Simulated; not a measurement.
Start from `NC[NH][AlH2]` and change one atom or group to get `NCNCN`.

PBE0-D4/def2-TZVP geometries, multiplicity 1. Each molecule was computed in one conformer, which needn't be the lowest.

| property | `NC[NH][AlH2]` |
| --- | --- |
| size of the dipole moment (ωB97M-V/def2-TZVPP) / D | 1.23 |
| size of the dipole moment (B3LYP/def2-TZVPP) / D | 1.26 |
| HOMO energy (B3LYP/def2-TZVPP) / eV | -6.67 |
| size of the dipole moment (PBE/def2-TZVPP) / D | 1.35 |
| HOMO–LUMO gap (PBE0/def2-TZVPP) / eV | 6.15 |
| HOMO energy (PBE/def2-TZVPP) / eV | -5.51 |

Question: Give the same properties after the change, and the shifts. (Best estimate.)

Answer: The calculation gave: 
```json
{"property": "size of the dipole moment (ωB97M-V/def2-TZVPP) / D", "`NCNCN`": "1.88", "shift": "0.65"}
{"property": "size of the dipole moment (B3LYP/def2-TZVPP) / D", "`NCNCN`": "1.85", "shift": "0.59"}
{"property": "HOMO energy (B3LYP/def2-TZVPP) / eV", "`NCNCN`": "-6.47", "shift": "0.20"}
{"property": "size of the dipole moment (PBE/def2-TZVPP) / D", "`NCNCN`": "1.84", "shift": "0.49"}
{"property": "HOMO–LUMO gap (PBE0/def2-TZVPP) / eV", "`NCNCN`": "7.55", "shift": "1.40"}
{"property": "HOMO energy (PBE/def2-TZVPP) / eV", "`NCNCN`": "-5.24", "shift": "0.27"}
```

With PBE0 the HOMO rises by 0.21 eV and the LUMO rises by 1.61 eV, so the gap widens by about 1.40 eV. PBE moves the HOMO by 0.27 eV and ωB97M-V by 0.18 eV. The zero-point energy changes by 112.7 kJ/mol with +9 modes. Dipoles are sizes alone; their direction can turn.

B3LYP here is the variant with VWN-RPA as its local correlation; programs differ in this.

Positive LUMOs are unbound, so they and the gaps depend on the basis.

Wall-clock times of runs on species here (11 to 14 atoms): PBE0-D4/def2-TZVPP single point (2 runs), 2.9 to 4.1 s each; B97M-V/def2-TZVPP single point (2 runs), 11 to 14 s each; wB97M-V/def2-TZVPP single point (2 runs), 12 to 15 s each; PBE0-D4/def2-TZVP relaxation (2 runs), 28 to 29 s each; PBE0-D4/def2-TZVP vibrational analysis (2 runs), 3.2 to 3.4 min each. They ran on 2 to 4 threads of Arm Neoverse V1 (where recorded). Some hosts were shared with other jobs. The program was a development build.
